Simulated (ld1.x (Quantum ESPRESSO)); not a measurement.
**Lu (Z = 71) ultrasoft: all-electron and pseudo phase curves**

```json
{
 "Element": "Lu (Z = 71)",
 "Generator": "ld1.x (Quantum ESPRESSO) 7.5",
 "Type": "ultrasoft",
 "Functional": "PBE",
 "Relativity": "scalar-relativistic",
 "Frozen core": "[Kr] 4d10",
 "Valence charge": "25",
 "Reference configuration": "4f14 5s2 5p6 5d1 6s0 6p0 (charge +2)",
 "Partial waves": "5s (bound): rcut 1.50, rcutus 1.60 bohr; 6s (bound, empty): rcut 1.50, rcutus 1.60 bohr; 5p (bound): rcut 2.25, rcutus 2.55 bohr; 6p (bound, empty): rcut 2.25, rcutus 2.55 bohr; 5d (bound): rcut 2.40, rcutus 2.75 bohr; 5d channel at -0.35 Ry: rcut 2.40, rcutus 2.75 bohr; 4f (bound): rcut 0.90, rcutus 1.15 bohr; 4f channel at -0.85 Ry: rcut 0.90, rcutus 1.15 bohr",
 "Local potential": "all-electron potential smoothed inside 1.05 bohr (lloc = -1)",
 "Core correction": "Bessel-smoothed model core inside 0.55 bohr",
 "Augmentation charge": "built from norm-conserving waves at rcut, not smoothed further"
}
```

The phase is arctan(r·u′/u) with u = r·R(r), unwrapped; energies in Ry, scanned from -8 to 5 Ry. A pole is an energy at which the radial function vanishes at the test radius. The pseudo phase is shifted by a multiple of π to meet the all-electron one at the reference energy, and phase errors are pseudo minus all-electron; the curves can meet again beyond the range given. Levels narrower than the energy grid can be missing from the lists of poles. n/a: not evaluated, since a narrow level or a reset projector energy made the automatic matching unsafe.

Question: For each channel, where are the poles, and over which energies does the pseudopotential scatter like the atom?

Answer:

```json
{"channel": "s", "radius (bohr)": "2.98", "reference energy (Ry)": "-1.21", "poles, all-electron": "-5.55, 0.61", "poles, pseudo": "-5.55, 1.27", "unbroken range about the reference energy with phases within 0.05 rad": "n/a", "phase error 1 Ry above the reference energy (rad)": "n/a"}
{"channel": "p", "radius (bohr)": "2.98", "reference energy (Ry)": "-0.84", "poles, all-electron": "-3.34, 1.95", "poles, pseudo": "-3.33, -0.46", "unbroken range about the reference energy with phases within 0.05 rad": "not even at the reference energy", "phase error 1 Ry above the reference energy (rad)": "-0.973"}
{"channel": "d", "radius (bohr)": "2.98", "reference energy (Ry)": "-1.11", "poles, all-electron": "-0.60, 4.34", "poles, pseudo": "-0.57, 1.96", "unbroken range about the reference energy with phases within 0.05 rad": "below 0.6", "phase error 1 Ry above the reference energy (rad)": "+0.017"}
{"channel": "f", "radius (bohr)": "2.98", "reference energy (Ry)": "-1.79", "poles, all-electron": "2.24", "poles, pseudo": "2.24", "unbroken range about the reference energy with phases within 0.05 rad": "n/a", "phase error 1 Ry above the reference energy (rad)": "n/a"}
```

A Bessel basis up to 400 Ry misses an occupied level by 1.77 Ry, so cutoffs and ghosts were not judged. Its overlap operator is not positive definite in a basis up to 400 Ry (lowest eigenvalue p -1.14), so the file is unfit for use: the generalised eigenproblem breaks down once the basis is large enough, and its test numbers describe a broken file.

Phases in the s channel:

```
E (Ry)  all-electron  pseudo
 -8.00         1.435   4.577
 -7.76         1.432   4.574
 -7.52         1.429   4.570
 -7.28         1.426   4.567
 -7.04         1.422   4.562
 -6.80         1.418   4.558
 -6.56         1.414   4.551
 -6.32         1.408   4.539
 -6.08         1.401   1.469
 -5.84         1.388   1.400
 -5.60         1.171   1.189
 -5.36        -1.728  -1.722
 -5.12        -1.744  -1.739
 -4.88        -1.755  -1.749
 -4.64        -1.764  -1.758
 -4.40        -1.774  -1.767
 -4.16        -1.785  -1.777
 -3.92        -1.797  -1.788
 -3.68        -1.811  -1.801
 -3.44        -1.828  -1.815
 -3.20        -1.849  -1.833
 -2.96        -1.874  -1.853
 -2.72        -1.908  -1.879
 -2.48        -1.953  -1.911
 -2.24        -2.017  -1.954
 -2.00        -2.117  -2.014
 -1.76        -2.290  -2.102
 -1.52        -2.627  -2.243
 -1.28        -3.257  -2.494
 -1.04        -3.898  -2.954
 -0.80        -4.247  -3.579
 -0.56        -4.426  -4.037
 -0.32        -4.530  -4.287
 -0.08        -4.598  -4.429
  0.16        -4.647  -4.519
  0.40        -4.685  -4.581
  0.64        -4.716  -4.627
  0.88        -4.744  -4.664
  1.12        -4.769  -4.695
  1.36        -4.793  -4.722
  1.60        -4.817  -4.747
  1.84        -4.843  -4.772
  2.08        -4.872  -4.797
  2.32        -4.906  -4.825
  2.56        -4.948  -4.857
  2.80        -5.004  -4.898
  3.04        -5.084  -4.954
  3.28        -5.211  -5.040
  3.52        -5.439  -5.197
  3.76        -5.891  -5.559
  4.00        -6.586  -6.428
  4.24        -7.101  -7.172
  4.48        -7.361  -7.462
  4.72        -7.501  -7.594
  4.96        -7.587  -7.669
```

Time and hardware: the run behind this took 1.6 s of wall time on one thread (processor not recorded).
